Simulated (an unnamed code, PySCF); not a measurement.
AlCl₃, charge +1, doublet, at a GFN2-xTB geometry (such geometries of metal compounds can be far from the true shape) (a state made from the parent by changing its charge; the spin is typed, not shown lowest). Base run: CASSCF(5,6)/6-31G (PySCF).

Input for PySCF:
```python
from pyscf import gto, scf, mcscf
import numpy

mol = gto.Mole()
mol.atom = '''
    Al    0.00334141   -0.00370421   -0.00955233
    Cl   -1.71409108   -1.08604039   -0.17534565
    Cl    0.07426887    1.90733811   -0.71055155
    Cl    1.63726701   -0.81846509    0.89320192
'''
mol.basis = '6-31g'
mol.charge = 1
mol.spin = 1
mol.verbose = 4
mol.build()

mf = scf.ROHF(mol)
mf.kernel()
mc = mcscf.CASSCF(mf, 6, 5)
mc.fix_spin_(ss=0.75)
mc.kernel()
occ = numpy.linalg.eigvalsh(mc.fcisolver.make_rdm1(mc.ci, mc.ncas, mc.nelecas))[::-1]
ss = mc.fcisolver.spin_square(mc.ci, mc.ncas, mc.nelecas)[0]
print('natural occupations', occ.round(4), ' <S^2>', round(ss, 4))
```

Programs used: unnamed code, PySCF; a row that names a program was run with it.

The base run was repeated with changes; each row names its change, and settings that it needs were set with it.

```tsv
change	ΔE vs base (kcal/mol)	natural occupations	<S^2> of the state
base	0.000	1.99 1.98 1.00 0.02 0.01 0.00	0.75
code = unnamed; correction = SC-NEVPT2, all electrons	…	-	-
fix_spin_ = off	0.000	1.99 1.98 1.00 0.02 0.01 0.00	0.75
state_average = 2 states	7.48	-	-
correction = SC-NEVPT2	-79.7	1.99 1.98 1.00 0.02 0.01 0.00	0.75
solver = newton	0.000	1.99 1.98 1.00 0.02 0.01 0.00	0.75
active space = 5 electrons, 4 orbitals	…	…	0.75
active space = 9 electrons, 9 orbitals	…	…	0.75
active space = 5 electrons, 5 orbitals	0.521	1.99 1.98 1.00 0.02 0.01	0.75
conv_tol = 1e-5	0.470	1.99 1.98 1.00 0.02 0.01 0.00	0.75
active space = 3 electrons, 4 orbitals	9.62	1.99 1.00 0.01 0.00	0.75
```

Q: Complete the blanks.

A: 
- code = unnamed; correction = SC-NEVPT2, all electrons, ΔE vs base (kcal/mol): -82.6
- active space = 5 electrons, 4 orbitals, ΔE vs base (kcal/mol): 10.50
- active space = 5 electrons, 4 orbitals, natural occupations: 2.00 1.99 1.00 0.01
- active space = 9 electrons, 9 orbitals, ΔE vs base (kcal/mol): -14.69
- active space = 9 electrons, 9 orbitals, natural occupations: 1.99 1.98 1.98 1.97 1.01 0.03 0.02 0.01 0.01

Active orbitals are taken around the Fermi level unless the row says otherwise; CASSCF can end in different local minima, and two programs can end on different orbitals. State-averaged rows give the lowest state.

Open shells are given as the SCF converged; they aren't shown to be the lowest states, and a large step between rows can be another state.

The unnamed code warned in this series: other orbitals give a lower active-space energy.
